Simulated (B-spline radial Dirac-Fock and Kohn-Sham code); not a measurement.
Photoemission from Bk at 9670 eV, detector at θ = 54.7°, φ = 0°

System: the free berkelium atom in the configuration [Rn] 5f9 7s2. Calculated with a radial finite-basis atomic code, using Dirac-Hartree-Slater photoionisation with a Latter tail; cross sections with all multipoles, angular parameters from the dipole term and its interference with E2. Thresholds are tabulated edges, those marked * orbital energies of the model. For linearly polarised light dσ/dΩ = σ/(4π) [1 + β P₂(cos θ) + (δ + γ cos²θ) sin θ cos φ], with θ from the polarisation vector and φ the angle between the beam and the projection of the electron momentum on the plane normal to the polarisation. The dipole factor is 1 + βP₂ and the non-dipole term is the rest of the bracket. Open shells are filled statistically over j.

```tsv
subshell	threshold (eV)	σ (kb)	β	γ	δ	dipole factor	non-dipole term	dσ/dΩ (kb/sr)
3s	6545.0	5.71	1.72	0.86	-0.006	1.002	+0.229	0.559
3p1/2	6138.0	8.66	1.51	0.10	0.000	1.001	+0.028	0.709
3p3/2	4976.0	18.0	1.60	-0.08	0.025	1.001	-0.002	1.43
3d3/2	4353.0	15.9	1.30	0.53	0.135	1.001	+0.256	1.59
3d5/2	4127.0	20.1	1.25	0.72	0.128	1.001	+0.300	2.08
4s	1748.0	1.89	1.77	0.11	-0.009	1.002	+0.021	0.154
4p1/2	1558.0	2.51	1.68	0.06	-0.012	1.001	+0.007	0.202
4p3/2	1249.0	4.73	1.75	0.11	0.026	1.002	+0.051	0.396
4d3/2	955.0	3.43	1.42	0.92	0.110	1.001	+0.341	0.366
4d5/2	898.0	4.34	1.27	1.02	0.116	1.001	+0.374	0.474
4f5/2	511.0	0.765	0.89	1.53	0.340	1.001	+0.694	0.103
4f7/2	495.0	0.913	0.85	1.54	0.352	1.001	+0.707	0.124
5s	399.0	0.532	1.78	0.01	-0.009	1.002	-0.006	0.0422
5p1/2	326.0	0.654	1.70	0.11	-0.013	1.001	+0.019	0.0531
5p3/2	237.0	1.18	1.77	0.17	0.026	1.002	+0.068	0.100
5d3/2	130.0	0.708	1.44	0.99	0.105	1.001	+0.356	0.0765
5d5/2	117.0	0.885	1.27	1.08	0.114	1.001	+0.386	0.0977
5f5/2	9.29*	0.0578	0.88	1.54	0.333	1.001	+0.690	0.00778
5f7/2	7.65*	0.0668	0.84	1.54	0.346	1.001	+0.703	0.00905
6s	58.40*	0.109	1.78	-0.01	-0.009	1.002	-0.011	0.00857
6p1/2	37.02*	0.112	1.70	0.12	-0.013	1.001	+0.022	0.00911
6p3/2	24.13*	0.175	1.78	0.18	0.026	1.002	+0.072	0.0149
7s	5.42*	0.00862	1.78	-0.02	-0.009	1.002	-0.012	0.000679
```
